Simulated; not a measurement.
Computed with an electronic-structure code on PBE0-D4/def2-TZVP structures; ΔE is electronic, products minus reactants. CCSD(T)/CBS adds triple-zeta CCSD(T) − MP2 to the extrapolated MP2 energy (def2 sets, frozen cores). This one scheme is used for every species. def2 core potentials past Kr. For I outer-core shells are correlated without core-valence functions, which leaves a few kJ/mol of doubt a bond. One conformer a species, not always the lowest.

Consider the formal hydrolysis of the Si–C bond: `[SiH3]C[SiH2]I` + H₂O → `O[SiH2]I` + `C[SiH3]`.

```
         species  CCSD(T)/CBS(def2) energy (Eh)
`[SiH3]C[SiH2]I`                     -917.90950
             H₂O                      -76.37941
      `O[SiH2]I`                     -663.58059
       `C[SiH3]`                     -330.73916
```

Task: Work out ΔE.

Result: ΔE = (-663.58059) + (-330.73916) − (-917.90950) − (-76.37941) = -0.03084 Eh = -81.0 kJ/mol.

Largest T1 diagnostic among the species: 0.010.

The D4 term adds +9.2 kJ/mol with B3LYP and +5.4 kJ/mol with PBE0; it sums over pairs of atoms, weighted by their polarisabilities, and B3LYP, whose exchange is more repulsive, gets the larger term. In def2-TZVPP, CCSD(T) changes the Hartree–Fock value by +23.5 kJ/mol (the triples alone add +3.0 kJ/mol) and MP2 changes it by +24.1 kJ/mol.

B3LYP here is the variant with VWN-RPA as its local correlation; programs differ in this.

Wall times of runs on species here (3 to 11 atoms): PBE0-D4/def2-TZVPP single point (4 runs), 0.2 to 14 s each; CCSD(T)/def2-TZVPP single point (4 runs), 0.3 s to 4.3 min each. They ran on 2 to 4 threads of various AMD EPYC and Arm Neoverse processors (where recorded). Some hosts were shared, and the program was a development build.
